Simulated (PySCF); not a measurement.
In(Cl)2(Me)(NH3) (CH6Cl2InN), SMILES N.[CH3][In]([Cl])[Cl] (of its parts, which are bonded in the computed structure), neutral, multiplicity 1.

The structure is a stationary point at B3LYP-D3(BJ)/def2-SVP. The structure was generated by enumeration; whether it is a known compound was not checked. The def2 effective core potentials stand for the cores of In; spin–orbit coupling is left out.

These are C-PCM-ωB97X/def2-SVP (PySCF) values and carry that method's errors.

The values are the electrostatic part of the solvation free energy, E(continuum) − E(gas) at the gas-phase geometry, in a cavity of scaled van der Waals radii (PySCF's table); cavitation and dispersion terms are not included. A continuum can't describe solvent molecules that bind to the metal. In vacuum the orbital gap is 11.56 eV. The dipole moment in vacuum is 6.05 D.

Computed values in water (ε = 78.36), acetonitrile (ε = 35.69), diethylether (ε = 4.24):
```
solvent           ε  ΔG(elec) (kcal/mol)  dipole (D)  gap (eV)
------------  -----  -------------------  ----------  --------
water         78.36                -14.9        7.45     11.62
acetonitrile  35.69                -14.6        7.43     11.63
diethylether   4.24                -11.1        7.08     11.64
```
